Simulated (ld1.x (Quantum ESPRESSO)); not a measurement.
**Ir: RRKJ pseudisation with PW91, scalar-relativistic reference atom.**

```json
{
  "Element": "iridium",
  "Generator": "ld1.x (Quantum ESPRESSO) 7.5",
  "Type": "norm-conserving RRKJ (Kleinman–Bylander form)",
  "Functional": "PW91",
  "Relativity": "scalar-relativistic",
  "Frozen core": "[Kr] 4d10 4f14",
  "Valence charge": "17",
  "Reference configuration": "5s2 5p6 5d7 6s1.5 6p0 (charge +0.5)",
  "Partial waves": "5s (bound): rc 0.95 bohr; 5p (bound): rc 1.30 bohr; 5d (bound): rc 2.20 bohr",
  "Local potential": "all-electron potential smoothed inside 1.00 bohr (lloc = -1)",
  "Core correction": "none",
  "rho0": "0.02"
}
```

Occupied shells without a wave of their own: 6s. They enter only through the test configuration that unscreens the potential.

(1) Does the generator finish with these settings?

Answers

(1) No. ld1.x (Quantum ESPRESSO) 7.5 stopped with "run_pseudo: Errors in PS-KS equation": the pseudo-atom solver did not find the valence states with the expected number of nodes, which is the usual sign of a ghost state. Before that it printed "Warning: n=2, l=0 expected 1 nodes, found 2".

Run time: the calculation behind this lasted 0.51 s of wall time on one thread (processor not recorded).
